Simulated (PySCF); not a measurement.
A geometry optimisation, step by step.

Species: In(NH2Me)F3, CH5F3InN.
Bonds: In1–N2, In1–F9, In1–F10, In1–F11, N2–C3. Hydrogens: H4, H5 on N2; H6, H7, H8 on C3.

Method: PBE0-D3(BJ)/def2-SVP geometry optimisation, gas phase, def2 core potentials past Kr in PySCF 2.14.0; density fitting, grid level 1; the optimiser is geomeTRIC in internal coordinates, started from a GFN2-xTB structure with every atom displaced at random (about 0.03 Å). The frame can shift and turn from step to step; on so coarse a grid that alone can change the energy by a few meV, and forces under 0.02 eV/Å are noise.

Step 0: E = -15916.3506 eV, largest atomic force 3.497 eV/Å
```
atom  x, y, z in Å  |  force x, y, z in eV/Å
In1    -0.167   -0.444   -1.687   -2.576   1.496  -0.101
N2     -0.276   -0.443    0.546    1.573  -0.871   0.011
C3      0.367    0.693    1.155    3.396  -0.206   0.807
H4      0.268   -1.306    0.814   -1.298   0.873  -0.130
H5     -1.246   -0.484    0.802   -0.682  -0.545   0.311
H6      0.382    0.652    2.265   -0.243   0.010  -0.287
H7      1.494    0.705    0.847   -1.806  -0.133   0.352
H8      0.002    1.642    0.838   -0.877   0.853  -0.521
F9      1.713   -0.346   -1.859    1.733   0.015  -0.257
F10    -1.196    1.318   -1.895    0.806  -1.319   0.040
F11    -1.241   -2.071   -1.795   -0.026  -0.174  -0.226
```

Step 1: E = -15916.7135 eV, largest atomic force 0.748 eV/Å
```
atom  x, y, z in Å  |  force x, y, z in eV/Å
In1    -0.189   -0.430   -1.702    0.524  -0.488   0.217
N2     -0.256   -0.450    0.595    0.202   0.073  -0.288
C3      0.403    0.708    1.193    0.281   0.319   0.104
H4      0.218   -1.310    0.863   -0.139  -0.174   0.181
H5     -1.235   -0.518    0.874    0.017  -0.113   0.047
H6      0.398    0.696    2.295   -0.162  -0.020  -0.029
H7      1.453    0.738    0.872   -0.005  -0.082  -0.112
H8     -0.066    1.631    0.825   -0.094  -0.053   0.043
F9      1.773   -0.357   -1.959   -0.475  -0.100   0.078
F10    -1.116    1.252   -1.917   -0.299   0.612  -0.132
F11    -1.286   -2.044   -1.907    0.152   0.025  -0.109
```

Step 2: E = -15916.7499 eV, largest atomic force 0.331 eV/Å
```
atom  x, y, z in Å  |  force x, y, z in eV/Å
In1    -0.184   -0.428   -1.691   -0.134   0.281   0.112
N2     -0.245   -0.460    0.605    0.033   0.017  -0.249
C3      0.409    0.713    1.192   -0.117   0.168   0.020
H4      0.211   -1.324    0.891    0.009  -0.110   0.132
H5     -1.224   -0.533    0.886    0.029  -0.002   0.017
H6      0.382    0.709    2.293   -0.043   0.001   0.003
H7      1.452    0.741    0.863    0.122  -0.016  -0.075
H8     -0.087    1.619    0.812    0.025  -0.065   0.049
F9      1.764   -0.374   -1.938   -0.144  -0.059   0.038
F10    -1.117    1.292   -1.928    0.127  -0.195   0.027
F11    -1.264   -2.040   -1.955    0.094  -0.020  -0.073
```

Step 3: E = -15916.7615 eV, largest atomic force 0.284 eV/Å
```
atom  x, y, z in Å  |  force x, y, z in eV/Å
In1    -0.183   -0.423   -1.675   -0.256   0.111   0.053
N2     -0.241   -0.467    0.606    0.008  -0.097  -0.073
C3      0.406    0.719    1.183   -0.058   0.003  -0.035
H4      0.208   -1.332    0.914    0.022   0.048   0.042
H5     -1.219   -0.542    0.891    0.000   0.041   0.009
H6      0.367    0.724    2.283    0.030   0.007   0.005
H7      1.451    0.745    0.847   -0.010   0.020   0.016
H8     -0.102    1.614    0.795    0.031  -0.013   0.000
F9      1.755   -0.379   -1.901    0.172  -0.030  -0.005
F10    -1.111    1.292   -1.909    0.031  -0.021   0.018
F11    -1.235   -2.038   -2.003    0.030  -0.068  -0.029
```

Step 4: E = -15916.7655 eV, largest atomic force 0.132 eV/Å
```
atom  x, y, z in Å  |  force x, y, z in eV/Å
In1    -0.187   -0.426   -1.665   -0.129   0.014  -0.024
N2     -0.240   -0.471    0.609   -0.011  -0.070   0.032
C3      0.402    0.726    1.171   -0.013  -0.031  -0.029
H4      0.210   -1.329    0.934    0.021   0.056  -0.003
H5     -1.218   -0.542    0.897   -0.005   0.033   0.006
H6      0.366    0.743    2.271    0.029   0.000   0.001
H7      1.447    0.752    0.832   -0.015   0.018   0.020
H8     -0.109    1.613    0.774    0.005   0.015  -0.021
F9      1.758   -0.389   -1.875    0.067  -0.014   0.002
F10    -1.116    1.287   -1.893    0.021   0.001   0.014
F11    -1.216   -2.051   -2.024    0.030  -0.021   0.001
```

Step 5: E = -15916.7679 eV, largest atomic force 0.083 eV/Å
```
atom  x, y, z in Å  |  force x, y, z in eV/Å
In1    -0.199   -0.441   -1.654    0.013  -0.048  -0.052
N2     -0.240   -0.471    0.616   -0.031   0.002   0.077
C3      0.401    0.739    1.152    0.014  -0.011  -0.011
H4      0.218   -1.317    0.961    0.015   0.012  -0.025
H5     -1.215   -0.535    0.915    0.005   0.007   0.005
H6      0.377    0.776    2.251    0.010   0.004  -0.002
H7      1.443    0.764    0.805   -0.002   0.003   0.000
H8     -0.115    1.617    0.742   -0.008   0.017  -0.017
F9      1.753   -0.410   -1.850   -0.026  -0.001   0.005
F10    -1.123    1.273   -1.878    0.003   0.022   0.009
F11    -1.203   -2.079   -2.028    0.008  -0.007   0.010
```

Step 6: E = -15916.7694 eV, largest atomic force 0.130 eV/Å
```
atom  x, y, z in Å  |  force x, y, z in eV/Å
In1    -0.217   -0.470   -1.640    0.087  -0.086  -0.043
N2     -0.239   -0.468    0.631   -0.038   0.060   0.072
C3      0.405    0.759    1.125    0.040   0.009  -0.002
H4      0.229   -1.300    0.992    0.005  -0.018  -0.032
H5     -1.209   -0.523    0.946    0.010  -0.018   0.008
H6      0.400    0.823    2.224   -0.008   0.006  -0.005
H7      1.442    0.780    0.763    0.001  -0.007  -0.014
H8     -0.119    1.624    0.699   -0.013   0.007  -0.009
F9      1.737   -0.442   -1.830   -0.071   0.006   0.004
F10    -1.130    1.251   -1.864   -0.011   0.021   0.006
F11    -1.200   -2.120   -2.016   -0.004   0.020   0.015
```

Step 7: E = -15916.7709 eV, largest atomic force 0.164 eV/Å
```
atom  x, y, z in Å  |  force x, y, z in eV/Å
In1    -0.251   -0.522   -1.616    0.141  -0.083  -0.005
N2     -0.235   -0.456    0.659   -0.032   0.097   0.028
C3      0.416    0.793    1.080    0.045   0.024   0.010
H4      0.251   -1.269    1.039   -0.003  -0.041  -0.023
H5     -1.196   -0.500    1.002    0.013  -0.034   0.014
H6      0.445    0.905    2.175   -0.021   0.007  -0.005
H7      1.442    0.802    0.686    0.007  -0.015  -0.024
H8     -0.124    1.637    0.631   -0.009  -0.003   0.002
F9      1.705   -0.496   -1.806   -0.082   0.011  -0.003
F10    -1.145    1.209   -1.842   -0.029   0.009  -0.002
F11    -1.209   -2.188   -1.976   -0.031   0.027   0.008
```

Step 8: E = -15916.7723 eV, largest atomic force 0.137 eV/Å
```
atom  x, y, z in Å  |  force x, y, z in eV/Å
In1    -0.285   -0.574   -1.589    0.123  -0.051   0.032
N2     -0.228   -0.440    0.685   -0.009   0.078  -0.027
C3      0.433    0.826    1.037    0.032   0.025   0.013
H4      0.274   -1.238    1.075   -0.008  -0.036  -0.003
H5     -1.178   -0.474    1.059    0.009  -0.031   0.017
H6      0.495    0.982    2.125   -0.018   0.006  -0.004
H7      1.445    0.819    0.611    0.005  -0.013  -0.019
H8     -0.123    1.650    0.569   -0.001  -0.007   0.008
F9      1.669   -0.550   -1.797   -0.056   0.008  -0.007
F10    -1.166    1.163   -1.825   -0.037  -0.011  -0.010
F11    -1.237   -2.249   -1.920   -0.041   0.032  -0.001
```

Step 9: E = -15916.7740 eV, largest atomic force 0.080 eV/Å
```
atom  x, y, z in Å  |  force x, y, z in eV/Å
In1    -0.318   -0.619   -1.565    0.057   0.008   0.056
N2     -0.218   -0.421    0.707    0.022   0.016  -0.066
C3      0.456    0.854    1.002    0.000   0.012   0.011
H4      0.297   -1.210    1.099   -0.007  -0.011   0.019
H5     -1.155   -0.448    1.110    0.001  -0.011   0.012
H6      0.545    1.043    2.082   -0.005   0.004  -0.002
H7      1.455    0.830    0.547    0.006  -0.004  -0.006
H8     -0.113    1.663    0.524    0.007  -0.005   0.008
F9      1.630   -0.601   -1.806   -0.010   0.002  -0.005
F10    -1.198    1.117   -1.816   -0.033  -0.026  -0.011
F11    -1.283   -2.294   -1.854   -0.039   0.015  -0.017
```

Step 10: E = -15916.7754 eV, largest atomic force 0.065 eV/Å
```
atom  x, y, z in Å  |  force x, y, z in eV/Å
In1    -0.332   -0.631   -1.556   -0.010   0.026   0.043
N2     -0.209   -0.413    0.712    0.029  -0.027  -0.052
C3      0.470    0.862    0.995   -0.017  -0.004   0.002
H4      0.308   -1.204    1.100    0.001   0.011   0.022
H5     -1.141   -0.440    1.126   -0.004   0.008   0.002
H6      0.567    1.056    2.074    0.007   0.001   0.000
H7      1.465    0.831    0.532    0.004   0.004   0.004
H8     -0.101    1.669    0.517    0.008  -0.002   0.003
F9      1.611   -0.618   -1.822    0.022   0.001  -0.002
F10    -1.224    1.099   -1.816   -0.019  -0.024  -0.004
F11    -1.315   -2.297   -1.830   -0.021   0.006  -0.019
```

Step 11: E = -15916.7763 eV, largest atomic force 0.045 eV/Å
```
atom  x, y, z in Å  |  force x, y, z in eV/Å
In1    -0.339   -0.628   -1.554   -0.038   0.016   0.010
N2     -0.201   -0.412    0.711    0.021  -0.039  -0.010
C3      0.480    0.861    0.997   -0.016  -0.012  -0.004
H4      0.314   -1.205    1.098    0.006   0.019   0.011
H5     -1.132   -0.440    1.129   -0.004   0.016  -0.006
H6      0.577    1.053    2.076    0.011  -0.003   0.002
H7      1.475    0.829    0.533    0.000   0.006   0.007
H8     -0.090    1.670    0.522    0.003   0.001  -0.002
F9      1.601   -0.619   -1.835    0.029   0.004   0.001
F10    -1.250    1.092   -1.814   -0.006  -0.009   0.001
F11    -1.337   -2.285   -1.832   -0.005   0.000  -0.009
```

Step 12: E = -15916.7766 eV, largest atomic force 0.029 eV/Å
```
atom  x, y, z in Å  |  force x, y, z in eV/Å
In1    -0.346   -0.626   -1.552   -0.024   0.000  -0.009
N2     -0.196   -0.414    0.711    0.010  -0.024   0.012
C3      0.486    0.859    0.996   -0.003  -0.005  -0.004
H4      0.321   -1.205    1.099    0.003   0.010   0.001
H5     -1.126   -0.440    1.132   -0.002   0.010  -0.006
H6      0.585    1.051    2.075    0.006  -0.003   0.001
H7      1.481    0.828    0.531   -0.002   0.003   0.003
H8     -0.084    1.669    0.522   -0.001   0.002  -0.001
F9      1.594   -0.616   -1.839    0.010   0.006   0.003
F10    -1.268    1.088   -1.807    0.000   0.001   0.001
F11    -1.349   -2.279   -1.838    0.001   0.000   0.000
```

Step 13: E = -15916.7767 eV, largest atomic force under 0.02 eV/Å
```
atom  x, y, z in Å  |  force x, y, z in eV/Å
In1    -0.354   -0.628   -1.549   -0.005  -0.005  -0.011
N2     -0.192   -0.415    0.713    0.003  -0.006   0.011
C3      0.491    0.859    0.991    0.005   0.001  -0.002
H4      0.327   -1.203    1.103   -0.001   0.000  -0.002
H5     -1.120   -0.438    1.139    0.000   0.002  -0.003
H6      0.595    1.054    2.069    0.002  -0.002   0.000
H7      1.484    0.828    0.522   -0.001   0.000  -0.002
H8     -0.082    1.668    0.518   -0.002   0.001   0.001
F9      1.586   -0.615   -1.839   -0.003   0.005   0.003
F10    -1.280    1.085   -1.800    0.001   0.004   0.001
F11    -1.356   -2.281   -1.836    0.002   0.000   0.004
```

Q: Summarise the path.

A: The energy falls by 9.83 kcal/mol from step 0 to step 13; nine tenths of that is first reached at step 2. It falls at every step. The largest force goes from 3.497 to under 0.02 eV/Å. Among the bonds In1–F10 changes most, from 2.051 to 1.963 Å; the atoms move by 0.183 Å rms after alignment.

Q: Follow the three bonds and two angles with the largest change from start to end.

A: 
```tsv
step	E above end (kcal/mol)	largest force (eV/Å)	In1–F10 (Å)	In1–F9 (Å)	C3–H7 (Å)	N2–In1–F11 (°)	H4–N2–H5 (°)
0	9.83	3.497	2.051	1.890	1.168	91.6	113.6
1	1.46	0.748	1.932	1.980	1.099	94.6	108.6
2	0.62	0.331	1.972	1.964	1.095	96.2	106.9
3	0.35	0.284	1.963	1.951	1.099	97.9	105.9
4	0.26	0.132	1.962	1.956	1.099	98.9	105.9
5	0.20	0.083	1.961	1.961	1.098	99.8	106.1
6	0.17	0.130	1.960	1.964	1.098	100.8	106.4
7	0.13	0.164	1.961	1.966	1.098	102.2	106.8
8	0.10	0.137	1.962	1.965	1.098	103.4	106.9
9	0.06	0.080	1.963	1.963	1.098	104.1	106.9
10	0.03	0.065	1.963	1.961	1.098	104.3	106.7
11	0.01	0.045	1.963	1.960	1.099	104.6	106.5
12	0.00	0.029	1.963	1.961	1.099	104.9	106.5
13	0.00	under 0.02	1.963	1.962	1.098	105.2	106.6
```

The cost below is that of the whole optimisation. On an Arm Neoverse V2 with one thread, no GPU, shared host, this took 1.7 min and 0.49 GiB of memory at its peak.
